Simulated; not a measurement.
Input:
A basis named .json is the Basis Set Exchange file of that set.

Input:
```yaml
crystal:
  periodic: [false, false, false]
  atoms:
    - {symbol: C, position_ang: [-1.15878554, -0.23099395, -0.04654759]}
    - {symbol: Si, position_ang: [0.47520641, 0.09472832, 0.01908870]}
    - {symbol: H, position_ang: [-2.20799381, -0.44014462, -0.08869354]}
    - {symbol: H, position_ang: [1.49426260, -0.96659357, 0.10401088]}
    - {symbol: H, position_ang: [1.01355473, 1.46650544, -0.00327365]}
basis:
  gaussian:
    orbitals: cc-pV_Q+d_Z.json
magnetization: {spin_polarized: true, initial_magnetization: 1}
correlation: {method: ccsd_t, electrons: outside_noble_gas}
```

**Question.** Which total energy does the run end on?

**Answer.** -328.76914 Eh (CCSD(T)/cc-pV(Q+d)Z). The basis has 209 functions.

It need not be the lowest isomer of its formula.

The determinant is spin-contaminated: <S^2> is 1.14 against 0.75 for a pure state.
